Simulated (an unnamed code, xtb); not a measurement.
## AlH6Si2Sn+: which of two structures lies lower

Structure X is a singlet given by its coordinates and structure Y is a singlet given by its coordinates. Both are isolated ions in the gas phase, relaxed with B3LYP-D3(BJ)/def2-SVP.

X (Å):

```xyz
10

Al    0.5167   -1.1921    0.1953
Si   -1.8323   -1.8641    0.1781
Si    2.8718   -1.6445    0.7213
Sn   -1.7297    0.3078   -1.2095
H    -2.5137   -2.5792    1.2848
H    -0.5907   -2.7419   -0.1870
H     0.1275   -0.4953   -1.3511
H     3.3880   -2.5250   -0.3609
H     3.5582   -0.3250    0.7360
H     2.9092   -2.3089    2.0501
```

Close contacts (Å): Al1–Si2 2.44, Al1–Si3 2.46, Al1–Sn4 3.04, Si2–Sn4 2.58, Al1–H6 1.94, Al1–H7 1.74, Si2–H5 1.48, Si2–H6 1.56, Si3–H8 1.49, Si3–H9 1.49, Si3–H10 1.49, Sn4–H7 2.03.

Y (Å):

```yaml
atoms:
  - { symbol: Al, position_ang: [-1.9454, 0.0097, -0.4160] }
  - { symbol: Si, position_ang: [0.1920, 1.1348, -0.5835] }
  - { symbol: Si, position_ang: [2.1161, 0.3104, -1.6899] }
  - { symbol: Sn, position_ang: [-0.9173, 1.9163, 1.6421] }
  - { symbol: H, position_ang: [-2.9854, -0.9579, -1.0663] }
  - { symbol: H, position_ang: [-2.5338, 1.3063, 0.5389] }
  - { symbol: H, position_ang: [-1.0049, 1.1158, -1.6188] }
  - { symbol: H, position_ang: [3.0702, 0.0009, -0.5949] }
  - { symbol: H, position_ang: [1.6972, -0.8993, -2.4428] }
  - { symbol: H, position_ang: [2.6025, 1.3974, -2.5756] }
```

Close contacts (Å): Al1–Si2 2.42, Al1–Sn4 2.99, Si2–Si3 2.37, Si2–Sn4 2.61, Al1–H5 1.56, Al1–H6 1.71, Al1–H7 1.89, Si2–H7 1.58, Si3–H8 1.48, Si3–H9 1.49, Si3–H10 1.48, Sn4–H6 2.05.

Question: Estimate E(Y) − E(X) at the level CCSD(T)/def2-SVP + ΔMP2/def2-TZVPP.

Answer: Calculated at CCSD(T)/def2-SVP + ΔMP2/def2-TZVPP: E(Y) − E(X) = −7.57 kJ/mol, so structure Y lies lower.

The same difference at several levels:

```tsv
level	geometry	E(Y) − E(X) (kJ/mol)	departure from the last row (kJ/mol)	job, with rough time for the two
B3LYP-D3(BJ)/def2-SVP	B3LYP-D3(BJ)/def2-SVP	−8.21	−0.64	optimisation, 2.4 min
HF/def2-SVP	B3LYP-D3(BJ)/def2-SVP	−11.86	−4.29	part of the CCSD(T) run
MP2/def2-SVP	B3LYP-D3(BJ)/def2-SVP	−13.08	−5.51	part of the CCSD(T) run
CCSD(T)/def2-SVP	B3LYP-D3(BJ)/def2-SVP	−8.10	−0.53	single point
CCSD(T)/def2-SVP + ΔMP2/def2-TZVPP	B3LYP-D3(BJ)/def2-SVP	−7.57		single point, 28 s
```

The levels shown agree on the order. The largest departure from CCSD(T)/def2-SVP + ΔMP2/def2-TZVPP is that of MP2/def2-SVP, 5.51 kJ/mol. Levels run at GFN2-xTB geometries aren't shown. The last row adds to CCSD(T) the change of the MP2 difference between the two basis sets, here +0.53 kJ/mol.

With harmonic frequencies from B3LYP-D3(BJ)/def2-SVP (ideal gas, rigid rotor, one conformer each, 298.15 K, 1 atm): on the last row, ΔE + ΔZPE = −7.95 kJ/mol. A mode under 50 cm⁻¹ makes harmonic enthalpies and free energies unreliable, so none is given.

The correlated steps freeze 19 core orbitals; the filled d shell of Sn is correlated, in a basis made for valence electrons. Atoms past krypton carry core potentials in the def2 sets and no spin–orbit term is included. Programs: unnamed code; the last row on 2 threads of Intel(R) Xeon(R) 6975P-C (Granite Rapids) on a shared host.

Timing: 14 timed runs behind this (inputs of 10 atoms), on 2 threads of Intel Xeon 6975P-C (Granite Rapids). The machines were shared, so the times are rough. The unnamed code was a development build.
